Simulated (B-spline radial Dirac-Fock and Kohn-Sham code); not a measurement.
# Subshell cross sections of Cm⁴⁺, photon energy 6840 eV

System: Cm⁴⁺ in the configuration [Rn] 5f6.

Input file task.json (cfg lists n, l and occupation; rrms is the nuclear radius in fm):

```json
{"items": [{
  "Z": 96,
  "q": 4,
  "cfg": [[1, 0, 2], [2, 0, 2], [2, 1, 6], [3, 0, 2], [3, 1, 6], [3, 2, 10], [4, 0, 2], [4, 1, 6], [4, 2, 10], [4, 3, 14], [5, 0, 2], [5, 1, 6], [5, 2, 10], [5, 3, 6], [6, 0, 2], [6, 1, 6]],
  "A": 247,
  "rrms": 5.8153,
  "do": ["binding", "quiet", "photo"],
  "hv": [25.2, 29.4, 30.9, 42.0, 71.3, 101.0, 159.0, 192.0, 246.0, 311.0, 323.0, 399.0, 799.0, 826.0, 1840.0, 1880.0, 3110.0, 3540.0, 4280.0, 6840.0, 21200.0, 27100.0, 86500.0, 95600.0]
}]}
```

Run with: `python xray_run.py task.json out`

Calculated with a B-spline atomic structure program, using the independent-particle Dirac-Slater model, thresholds from Dirac-Fock. The asymmetry parameter β is from the dipole term alone. Kinetic energies are from the vacuum level. Open shells are spread statistically over j, without multiplet splitting.

```
  subshell  electrons  binding (eV)  kinetic (eV)  σ (kb)     β
   M1 (3s)          2        6398.6         441.4    9.35  1.66
M2 (3p1/2)          2        6000.0         840.0    14.0  1.17
M3 (3p3/2)          4        4900.0        1940.0    35.2  1.37
M4 (3d3/2)          4        4280.2        2559.8    42.4  1.14
M5 (3d5/2)          6        4065.2        2774.8    55.6  1.21
   N1 (4s)          2        1744.6        5095.4    3.38  1.75
N2 (4p1/2)          2        1562.0        5278.0    4.47  1.68
N3 (4p3/2)          4        1266.5        5573.5    9.47  1.70
N4 (4d3/2)          4         977.3        5862.7    8.35  1.42
N5 (4d5/2)          6         923.8        5916.2    10.9  1.34
N6 (4f5/2)          6         541.3        6298.7    2.65  0.98
N7 (4f7/2)          8         527.3        6312.7    3.21  0.94
   O1 (5s)          2         442.1        6397.9   0.963  1.76
O2 (5p1/2)          2         366.8        6473.2    1.18  1.72
O3 (5p3/2)          4         294.2        6545.8    2.36  1.74
O4 (5d3/2)          4         180.9        6659.1    1.70  1.45
O5 (5d5/2)          6         169.9        6670.1    2.20  1.35
O6 (5f5/2)       2.57         52.16        6787.8   0.142  0.97
O7 (5f7/2)       3.43         50.71        6789.3   0.169  0.93
   P1 (6s)          2         104.3        6735.7   0.213  1.77
P2 (6p1/2)          2         78.95        6761.0   0.227  1.72
P3 (6p3/2)          4         65.26        6774.7   0.425  1.75
```

Branching ratios of the spin-orbit partners (statistical value in brackets): 3p 2.51 (2.00), 3d 1.31 (1.50), 4p 2.12 (2.00), 4d 1.31 (1.50), 4f 1.21 (1.33), 5p 2.01 (2.00), 5d 1.29 (1.50), 5f 1.19 (1.33), 6p 1.87 (2.00).

Run: 6.5 s of CPU time on 1 thread of Intel(R) Xeon(R) Platinum 8375C CPU @ 2.90GHz (shared host), peak memory 0.52 GiB.
